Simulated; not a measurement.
Basis sets compared for the cluster C23⁻. Total charge -1; doublet. Geometry r2SCAN-D4/def2-SVP. The program on 2 threads of AMD EPYC 7R13 on a shared host and a share (18 GiB) of an NVIDIA H100 80GB HBM3; times are rough, and most runs start from earlier orbitals.

```xyz
23

C     2.074    1.114   -2.508
C    -1.758    3.620   -1.558
C     1.198   -1.775    1.241
C    -2.026    0.136    1.666
C     1.702   -0.696   -0.730
C    -1.133   -2.000    2.757
C     2.235   -3.062    0.497
C    -0.854    2.749   -2.198
C    -0.469    0.463   -1.058
C     1.562   -3.046    1.821
C    -2.341    3.037   -0.514
C    -0.862    1.391   -1.761
C    -0.365   -2.968    3.013
C     1.437    2.209   -2.972
C    -2.682    2.388    0.545
C     0.772   -3.662    2.752
C    -1.174   -0.963    1.769
C     2.212   -1.641    0.243
C     0.319   -0.418   -0.321
C     2.191    0.104   -1.770
C    -2.391    1.216    1.118
C    -0.026   -1.091    0.882
C     0.379    2.894   -2.913
```

Single mean-field runs in def2-TZVP are fitted with def2-universal-jkfit. Another isomer (doublet) lies 1.06 eV lower at PBE0-D4/def2-TZVP; other spin states weren't run for this one.

| level | functions | energy (Eh) | HOMO (eV) | LUMO (eV) | wall time |
| --- | --- | --- | --- | --- | --- |
| PBE-D4/def2-SVP | 322 | -874.1028 | -1.67 | -1.29 | 4.6 s |
| PBE0-D4/def2-SVP | 322 | -874.0630 | -2.64 | -0.52 | 6 s |

Question: Estimate the rows for PBE-D4/def2-TZVP (with forces), PBE0-D4/def2-TZVP.

Answer: 
```tsv
level	functions	energy (Eh)	HOMO (eV)	LUMO (eV)	wall time
PBE-D4/def2-TZVP (with forces)	713	-875.0245	-1.89	-1.51	9 s
PBE0-D4/def2-TZVP	713	-874.9810	-2.79	-0.69	10 s
```
